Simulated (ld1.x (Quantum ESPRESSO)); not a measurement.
boron: excitation energies, all-electron against TM

- Element: B
- Generator: ld1.x (Quantum ESPRESSO) 7.5
- Type: norm-conserving Troullier–Martins (Kleinman–Bylander form)
- Functional: PBEsol
- Relativity: scalar-relativistic
- Frozen core: [He]
- Valence charge: 3
- Reference configuration: 2s2 2p1
- Partial waves: 2s (bound): rc 1.25 bohr; 2p (bound): rc 3.85 bohr
- Local potential: the p channel
- Core correction: Bessel-smoothed model core, default radius (core density twice the valence density)

Energies are relative to the spin-unpolarised reference configuration 2s2 2p1; without spin polarisation the order of configurations can differ from experiment.

```
valence configuration  charge  ΔE all-electron (eV)  error AE − PS (meV)
              2s2 2p0      +1                 8.139                 +176
              2s1 2p0      +2                33.401                 +549
            2s2 2p0.5    +0.5                 2.855                  +23
              2s1 2p2       0                 5.819                  -44
              2s0 2p3       0                11.657                 -176
            2s2 2p1.3    -0.3                -0.724                 +0.3
              2s1 2p1      +1                14.264                 -117
```

Levels in the configuration 2s1 2p0:

```
level  all-electron (eV)  pseudo (eV)
   2s            -31.279      -30.822
```

Time and hardware: the calculation behind this took 0.63 s (wall time) on one thread (processor not recorded).
